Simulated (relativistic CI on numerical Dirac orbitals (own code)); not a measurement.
Radial parameters of Am⁸⁷⁺

Computed by Dirac-Coulomb-Breit CI, orbitals from a KLI potential per configuration, a model potential for QED, unscaled Slater integrals (own radial code, finite nucleus).

Slater integrals F^k, G^k are unscaled and averaged over j, outside the closed core 1s2; ζ comes from projecting the Hamiltonian with its Breit term on Σ l·s of the shell.

- 2s2 2p4: F^2(2p,2p) = 1.8674e+06, ζ(2p) = 2.498e+07 cm⁻¹; <r>(2p) = 0.04899, <r^2>(2p) = 0.002972 (bohr units).
- 2s 2p5: G^1(2s,2p) = 2.0922e+06, ζ(2p) = 2.4958e+07 cm⁻¹; <r>(2s) = 0.05268, <r^2>(2s) = 0.003352, <r>(2p) = 0.04902, <r^2>(2p) = 0.002975 (bohr units).
- 2s2 2p3 3s: F^2(2p,2p) = 1.8753e+06, ζ(2p) = 2.5202e+07, G^1(2p,3s) = 215200 cm⁻¹; <r>(2p) = 0.04879, <r^2>(2p) = 0.002947, <r>(3s) = 0.1272, <r^2>(3s) = 0.01863 (bohr units).

Averages of the first 10 configurations, taken without configuration mixing, which lowers the lowest level and can move excited configurations by several eV; other configurations of the list can lie among them:

```tsv
Configuration	Parity	States	Average energy above the lowest level (eV)
2s2 2p4	even	15	3107.0
2s 2p5	odd	12	6845.7
2p6	even	1	10671.8
2s2 2p3 3s	odd	40	18781.4
2s2 2p3 3p	even	120	19866.2
2p5 3s	odd	12	26266.6
2s2 2p3 3d	odd	200	20660.9
2p5 3p	even	36	27331.7
2p5 3d	odd	60	28127.6
2s 2p4 3s	even	60	22480.1
```

Time and hardware: the run behind this took 1.4 s of wall time on one thread (processor not recorded).
